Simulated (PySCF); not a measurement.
Isomers of C6H8OS2Si, mass 187.979 u with the commonest isotopes. Method used: PBE0/pcSseg-1 in PySCF (dipole) on a GFN2-xTB geometry, gas phase. One conformer each, none proved a minimum here; rigid rotors.

Question: Order these by out-of-plane moment Σ m c² = (Ia + Ib − Ic)/2, largest first.
A. `[CH:1]#[C:2]/[C:3]([S:4][CH3:5])=[C:6](/[CH:7]=[O:8])[S:9][SiH3:10]` with C2–C3–S4–C5 2°, C3–C6–C7–O8 180°, C3–C6–S9–Si10 -179°
B. `[O:1]=[CH:2][CH2:3][S:4][SiH2:5][c:6]1[cH:7][cH:8][cH:9][s:10]1` with O1–C2–C3–S4 -89°, C2–C3–S4–Si5 67°, C3–S4–Si5–C6 163°, S4–Si5–C6–C7 2°
C. `[CH3:1][S:2][c:3]1[cH:4][s:5][c:6]([SiH2:7][CH:8]=[O:9])[cH:10]1` with C1–S2–C3–C4 0°, S5–C6–Si7–C8 -48°, C6–Si7–C8–O9 -135°

Answer: C (58.76 u·Å²), B (19.96 u·Å²), A (5.11 u·Å²).

Question: Order these by rotational constant A, smallest first.
A. `[CH:1]#[C:2]/[C:3]([S:4][CH3:5])=[C:6](/[CH:7]=[O:8])[S:9][SiH3:10]` with C2–C3–S4–C5 2°, C3–C6–C7–O8 180°, C3–C6–S9–Si10 -179°
B. `[CH3:1][S:2][c:3]1[cH:4][s:5][c:6]([SiH2:7][CH:8]=[O:9])[cH:10]1` with C1–S2–C3–C4 0°, S5–C6–Si7–C8 -48°, C6–Si7–C8–O9 -135°
C. `[O:1]=[CH:2][CH2:3][S:4][SiH2:5][c:6]1[cH:7][cH:8][cH:9][s:10]1` with O1–C2–C3–S4 -89°, C2–C3–S4–Si5 67°, C3–S4–Si5–C6 163°, S4–Si5–C6–C7 2°

Answer: A (1732 MHz), B (2241 MHz), C (2314 MHz).

Question: Order these by dipole moment, largest first.
A. `[CH:1]#[C:2]/[C:3]([S:4][CH3:5])=[C:6](/[CH:7]=[O:8])[S:9][SiH3:10]` with C2–C3–S4–C5 2°, C3–C6–C7–O8 180°, C3–C6–S9–Si10 -179°
B. `[CH3:1][S:2][c:3]1[cH:4][s:5][c:6]([SiH2:7][CH:8]=[O:9])[cH:10]1` with C1–S2–C3–C4 0°, S5–C6–Si7–C8 -48°, C6–Si7–C8–O9 -135°
C. `[O:1]=[CH:2][CH2:3][S:4][SiH2:5][c:6]1[cH:7][cH:8][cH:9][s:10]1` with O1–C2–C3–S4 -89°, C2–C3–S4–Si5 67°, C3–S4–Si5–C6 163°, S4–Si5–C6–C7 2°

Answer: A (5.25 D), B (3.65 D), C (1.89 D).

```tsv
SMILES	point group	Ia (u·Å²)	Ib (u·Å²)	Ic (u·Å²)	κ	μa (D)	μb (D)	μc (D)
O=CCS[SiH2]c1cccs1	C1	218.39	1205.96	1384.43	-0.94	0.07	1.75	0.70
C#C/C(SC)=C(/C=O)S[SiH3]	near Cs	291.75	988.93	1270.45	-0.83	5.25	0.16	0.06
CSc1csc([SiH2]C=O)c1	C1	225.55	1376.39	1484.41	-0.97	3.13	1.43	1.21
```

Timing: 3 timed runs behind this (PBE0/pcSseg-1 NMR shielding; inputs of 18 atoms) took 57 to 59 s of wall time each, on one thread of Arm Neoverse V1 or Arm Neoverse V2. The hosts were shared with other jobs, which can slow a run.
